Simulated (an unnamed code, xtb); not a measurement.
C4H10AlClS: 3 structures ranked

3 gas-phase structures of C4H10AlClS, from a drawn sample of its isomers (lower ones may exist). Each was relaxed with GFN2-xTB; where two conformers were screened, the lower at r2SCAN-D4/def2-SVP//GFN2-xTB is listed:

A. `CCCC[S][AlH][Cl]`, a singlet
B. `C[S@+]1CC[CH2][Al@@H-]1[Cl]`, a singlet
C. `CC(C)C[S][AlH][Cl]`, a singlet

**Question.** Which do you expect lowest at r2SCAN-D4/def2-SVP//GFN2-xTB, and how would the others follow?

**Answer.** Calculated order at r2SCAN-D4/def2-SVP//GFN2-xTB: C (0.0), A (1.8), B (13.3) kcal/mol.

Energies above the lowest of each column, in kcal/mol; the last columns are at r2SCAN-D4/def2-SVP geometries:

```csv
structure,GFN2-xTB,HF/STO-3G,r2SCAN-D4/def2-SVP//GFN2-xTB,r2SCAN-D4/def2-SVP,CCSD(T)/def2-SVP + ΔMP2/def2-TZVPP
C,0.0,3.6,0.0,0.0,0.0
A,2.4,2.3,1.8,1.8,1.7
B,22.8,0.0,13.3,10.5,11.8
```

CCSD(T)/def2-SVP + ΔMP2/def2-TZVPP puts C lowest; HF/STO-3G picks B. Flexible structures stand in one conformer each, not always the lowest. ΔMP2 is the change of the MP2 energy from the smaller to the larger basis.

Programs: unnamed code, xtb 6.7.1.

Wall time of the runs with 17 atoms in the input: unnamed code (15 runs), 0.26 to 54 s each. They ran on 4 threads of Arm Neoverse V1. The hosts were shared with other jobs. The unnamed code was a development build.
